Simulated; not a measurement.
Compare A (`B/C(=C\C)N=C`) with its isomer B (`C=CB(C)C=N`).

Program: an electronic-structure code. Geometries: PBE0-D4/def2-TZVP. ΔE: electronic, gas phase. CCSD(T)/CBS is the MP2 limit (def2-TZVPP, def2-QZVPP) plus CCSD(T) − MP2 in def2-TZVPP, frozen cores. DFT in def2-TZVPP. B3LYP here is the variant with VWN-RPA as its local correlation; programs differ in this. Each species was taken in one conformer, which may not be the lowest.

Which is lower in electronic energy at CCSD(T)/CBS, and by how much? (Estimate.)

Computed: B, by 19.8 kcal/mol.

Give E(B) − E(A) in kcal/mol with PBE-D4, B3LYP, CCSD(T)/def2-TZVPP, HF/def2-TZVPP, LDA (SPW92), B2PLYP, B3LYP-D4. (Best estimate.)

The program gave: PBE-D4 -17.7, B3LYP -18.3, CCSD(T)/def2-TZVPP -19.6, HF/def2-TZVPP -19.0, LDA (SPW92) -15.6, B2PLYP -18.6, B3LYP-D4 -18.0. None reverses the order clearly.

Does the order hold for the free energy at 298.15 K (harmonic terms from PBE0-D4)? (Best estimate.)

Computed: Yes: G(B) − G(A) = -19.8 kcal/mol, for one conformer each. Modes under 60 cm⁻¹, often nearly free rotors, make the harmonic entropy too high.

Largest T1 diagnostic: 0.012.

Leaving LDA and LC-ωPBE aside and taking each functional with its dispersion term where it has one, the values, not all of them listed here, spread over 2.3 kcal/mol, from ωB97M-V to revPBE-D4. LDA lies +2.2 kcal/mol from PBE without D4. At CCSD(T), def2-SVP lies +2.8 kcal/mol from the extrapolated value and def2-TZVPP +0.2 kcal/mol.

Wall times of runs on species here (14 atoms): revPBE-D4/def2-TZVPP single point (2 runs), 1.6 to 2.4 s each; B3LYP-D4/def2-TZVPP single point (2 runs), 3.5 to 8 s each; wB97M-V/def2-TZVPP single point (2 runs), 7.5 to 17 s each; CCSD(T)/def2-TZVPP single point (2 runs), 6.2 to 10 min each. They ran on 4 threads of Intel Xeon Platinum 8259CL or Intel Xeon Platinum 8559C (where recorded). Some hosts were shared, so the times are rough. The program was a development build.
